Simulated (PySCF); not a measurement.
NICS in rings of unrelated molecules.

Probes without a nucleus sit at each ring's centroid and 1 Å off its mean plane on both sides; NICS is minus the shielding there, NICSzz its component along the normal. Level: GIAO PBE0/pcSseg-1 (PySCF, non-relativistic, gas phase) on the GFN2-xTB geometries, one conformer each. Atom numbers follow the mapped SMILES.

Task: Order these rings by mean NICS(1)zz, lowest (most negative) first (ppm).
A. ring Si3–N4–Si5–N10 in `[CH2:1]=[CH:2][Si@H:3]1[NH:4][Si@H:5]([C:6]([F:7])([F:8])[F:9])[NH:10]1`
B. ring C3–C4–O6–C7–C9 in `[CH:1]#[C:2][C:3]1=[C:4]([F:5])[O:6][C:7](=[O:8])[CH2:9]1`
C. ring C3–Si4–C5–Si6 in `[N:1]#[C:2][C@@H:3]1[SiH2:4][CH2:5][Si@@H:6]1[CH2:7][SiH3:8]`
D. ring Si6–C7–C8 in `[CH:1]#[C:2][CH2:3][C@@H:4]([CH3:5])[Si@H:6]1[CH2:7][C@@H:8]1[F:9]`
E. ring C3–P4–C5–C6–N7–C8 in `[CH2:1]=[CH:2][c:3]1[p:4][cH:5][cH:6][n:7][c:8]1[O:9][CH3:10]`
F. ring C3–C4–N5–N6–C7–C8 in `[CH:1]#[C:2][c:3]1[cH:4][n:5][n:6][cH:7][c:8]1[Cl:9]`

Result: F (-25.2), E (-20.6), D (-12.8), B (-2.4), A (-0.4), C (3.8).

```csv
SMILES,ring,NICS(0),NICS(1),NICS(1)zz,HOMA,rms pucker (Å),ring atoms with four or more neighbours
C#Cc1cnncc1Cl,6-membered ring with 2 N; formal bonds all aromatic,-5.9,-10.8,-25.2,0.96,0.00,0
C=Cc1pccnc1OC,6-membered ring with N and P; formal bonds all aromatic,-5.6,-9.0,-20.6,0.89,0.00,0
C#CC[C@@H](C)[Si@H]1C[C@@H]1F,3-membered ring with Si; formal bonds all single,-21.0,-7.2,-12.8,–,0.00,3
C#CC1=C(F)OC(=O)C1,"5-membered ring with O; formal bonds 1 double, 4 single",-4.6,-2.9,-2.4,–,0.00,1
C=C[Si@H]1N[Si@H](C(F)(F)F)N1,4-membered ring with 2 N and 2 Si; formal bonds all single,-8.4,-1.8,-0.4,–,0.01,2
N#C[C@@H]1[SiH2]C[Si@@H]1C[SiH3],4-membered ring with 2 Si; formal bonds all single,-0.3,-1.3,3.8,–,0.07,4
```

NICS(0) gives another order. The isotropic NICS(1) gives the same order. HOMA uses Krygowski's 1993 parameters; it is left out where a ring has a four-coordinate atom, a triple bond, no multiple bond or a kind of bond without parameters. NICS(1) and NICS(1)zz are means over the two faces.

Run times: 6 timed runs behind this (PBE0/pcSseg-1 NMR shielding; inputs of 12 to 20 atoms) needed 31 s to 2.9 min of wall time each (median 51 s), on one thread of various Arm Neoverse and Intel Xeon processors (where recorded). Some hosts were shared, so the times are rough.
